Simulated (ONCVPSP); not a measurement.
Pseudopotential generation for thorium: ONCV, PBEsol, fully relativistic.

- Element: Th (Z = 90)
- Generator: ONCVPSP 4.0.1
- Type: optimised norm-conserving Vanderbilt (ONCV)
- Functional: PBEsol
- Relativity: fully relativistic
- Frozen core: [Xe] 4f14 5d10
- Valence charge: 12
- Reference configuration: 6s2 6p6 6d2 7s1.5 (charge +0.5)
- Partial waves: 6s+7s: rc 2.75 bohr, ncon 3, nbas 6, qcut 5.4 1/bohr, 3 projectors, debl 3.2 Ha; 6p: rc 2.85 bohr, ncon 3, nbas 6, qcut 5.7 1/bohr, 2 projectors, debl 3.9 Ha; 6d: rc 3.80 bohr, ncon 5, nbas 10, qcut 4.6 1/bohr, 1 projector; f scattering state at 0.28 Ha: rc 3.45 bohr, ncon 4, nbas 7, qcut 3.1 1/bohr, 2 projectors, debl 2.9 Ha
- Local potential: polynomial inside 2.45 bohr (lpopt 2, dvloc0 2 Ha)
- Core correction: Teter function, fcfact 4.25, rcfact 1.1

Open shells are filled in proportion to 2j + 1.

In the f channel the program set the typed energies aside and used -0.231, 2.669 Ha (j = l + 1/2; the other j can differ).

All-electron outer shells of the reference configuration (PBEsol, scalar-relativistic, ld1.x):

```tsv
shell	level (eV)	outermost node (bohr)	outermost maximum (bohr)
6s	-48.85	0.81	1.40
6p	-26.24	0.93	1.67
7s	-6.91	1.81	3.45
6d	-5.80	1.12	2.40
```

What the tests gave:

* Cutoffs needed: 8.2 Ha and 10 Ha (the cutoffs (Ha) at which the residual kinetic energy of the hardest occupied pseudo-wave falls to 1 and 0.1 mHa per electron) The cutoffs count occupied waves only; projector 2 of the f channel, the hardest unoccupied one, needs 24 Ha at the loose tolerance.
* Ghost test: no bound ghost flagged; GHOST(+) flagged for f5/2 at 235.7 eV, f7/2 at 236.3 eV, f5/2 at 397.3 eV, f7/2 at 398.2 eV
* Largest excitation error: -21 meV (all-electron minus pseudo) for 6s2 6p6 6d2 7s1 7p1, out of 4 test configurations
* rms error of d²Exc/dni dnj: 6.66 mHa without and 4.12 mHa with the model core

Generation and tests took about 10 s on one core of a shared server CPU.
